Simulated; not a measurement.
A set of 12 reactions (substitution), with CCSD(T)/CBS values in kJ/mol:

| reaction | ΔE |
| --- | --- |
| `NC(Cl)=[Se]` + H–F → `FC(Cl)=[Se]` + NH₃ | 83.6 |
| `C[S][Al]([F])[SiH3]` + `[F][Mg][SH]` → `C[S][Mg][F]` + `[F][Al]([SiH3])[SH]` | 11.7 |
| `[CH3][GaH][CH2]Br` + HBr → `BrCBr` + `[CH3][GaH2]` | 76.8 |
| `N=C[Si](N)(O)S` + `[SiH3][TeH]` → `N=C[Te][SiH3]` + `N[SiH](O)S` | 28.1 |
| `CC(C)[TeH]` + `[NH2][Hf]([Cl])([Cl])[Cl]` → `CC(C)[NH][Hf]([Cl])([Cl])[Cl]` + H₂Te | 22.0 |
| `C[NH][Zr]([Cl])([Cl])[Cl]` + `[F][Zr]([F])([Cl])[SeH]` → `C[Se][Zr]([F])([F])[Cl]` + `[NH2][Zr]([Cl])([Cl])[Cl]` | -25.0 |
| `[F][AlH][CH2][SiH3]` + `OCS` → `OCSC[SiH3]` + `[F][AlH2]` | 50.7 |
| `C[SiH](C)[GeH3]` + `N[Si](N)(F)F` → `CN[Si](N)(F)F` + `C[SiH2][GeH3]` | 83.6 |
| `FC(F)(F)CC(F)(F)F` + `OB(Cl)Cl` → `FC(F)(F)COB(Cl)Cl` + `FC(F)F` | 62.4 |
| `F[CH]([SiH3])[AlH][SH]` + `[OH][GaH][Br]` → `FC([SiH3])[O][GaH][Br]` + `[AlH2][SH]` | 49.0 |
| `C=C[CH2][GeH2][F]` + CH₃NH₂ → `C=CNC` + `[CH3][GeH2][F]` | -0.9 |
| `CC[Se]BF` + `C[NH][Al]([Cl])[Cl]` → `CC[N](C)[Al]([Cl])[Cl]` + `FB[SeH]` | 26.6 |

Calculated with an electronic-structure code (gas phase, PBE0-D4/def2-TZVP geometries, no zero-point term in ΔE). CCSD(T)/CBS is the MP2 limit (def2-TZVPP, def2-QZVPP) plus CCSD(T) − MP2 in def2-TZVPP, frozen cores. This one scheme is used for every species. DFT in def2-TZVPP. B3LYP here is the variant with VWN-RPA as its local correlation; programs differ in this. def2 core potentials past Kr. For Br, Ga, Ge, Hf, Mg, Se, Te, Zr outer-core shells are correlated without core-valence functions, which leaves a few kJ/mol of doubt a bond. Scalar relativity is left out up to krypton. Each species was taken in one conformer, which may not be the lowest. Close contacts that the SMILES don't draw, and that count in the energies: Br···Ga 2.83 Å in `[CH3][GaH][CH2]Br`; H···Zr 2.72 Å in `C[Se][Zr]([F])([F])[Cl]`; Ga···F 2.17 Å in `FC([SiH3])[O][GaH][Br]`.

**Question.** Give the mean, mean absolute and largest difference (level minus CCSD(T)/CBS, kJ/mol) for: PBE-D4, r2SCAN-D4, ωB97M-V, r2SCAN, PBE0, B3LYP, HF/def2-TZVPP, SCS-MP2/def2-TZVPP, CCSD/def2-TZVPP, CCSD(T)/def2-TZVPP, HF/def2-QZVPP, MP2/def2-QZVPP, SCS-MP2/def2-QZVPP, HF/CBS(def2). (Estimate.)

**Answer.** Computed: 
```
             level  mean  mean absolute  largest
            PBE-D4  -4.5            5.3    -13.6
         r2SCAN-D4  -3.0            4.3    -14.1
           ωB97M-V  -2.1            4.2      9.2
            r2SCAN  -2.7            4.4    -14.6
              PBE0  -1.8            3.8    -12.6
             B3LYP  -3.7            6.2    -15.7
     HF/def2-TZVPP  -2.6            8.7    -16.5
SCS-MP2/def2-TZVPP  -2.7            3.0     -8.2
   CCSD/def2-TZVPP  -1.5            4.0     -9.4
CCSD(T)/def2-TZVPP  -2.4            3.4     -9.7
     HF/def2-QZVPP  -2.7            8.6    -16.1
    MP2/def2-QZVPP   0.7            2.8      6.0
SCS-MP2/def2-QZVPP  -1.3            1.9     -7.6
      HF/CBS(def2)  -2.7            8.6    -16.3
```

The largest T1 diagnostic in the set is 0.016, for `[F][Zr]([F])([Cl])[SeH]` (customary mark 0.02).

CCSD(T)/CBS is a level of theory with its own doubt, and the functionals carry their triple-zeta basis error, so these figures describe this set and don't rank the functionals.

Wall-clock times of runs on species here (2 to 16 atoms): PBE-D4/def2-TZVPP single point (48 runs), 0.2 to 16 s each on 2 to 5 threads, plus one NVIDIA H100 GPU for 9 of the runs; r2SCAN-D4/def2-TZVPP single point (48 runs), 0.5 to 17 s each on 2 to 5 threads, plus one NVIDIA H100 GPU for 9 of the runs; B97M-V/def2-TZVPP single point (39 runs), 0.45 to 27 s each on 2 to 5 threads, plus one NVIDIA H100 GPU for 6 of the runs; wB97M-V/def2-TZVPP single point (48 runs), 0.55 to 32 s each on 2 to 5 threads, plus one NVIDIA H100 GPU for 9 of the runs; CCSD(T)/def2-TZVPP single point (48 runs), 0.25 s to 7.1 min each on 2 to 5 threads, plus one NVIDIA H100 GPU for 10 of the runs; PBE0-D4/def2-TZVP vibrational analysis (39 runs), 1.2 s to 6.4 min each on 2 to 5 threads, plus one NVIDIA H100 GPU for 6 of the runs. They ran on various AMD EPYC, Arm Neoverse and Intel Xeon processors (where recorded). Some hosts and some GPUs were shared with other jobs. The program was a development build.
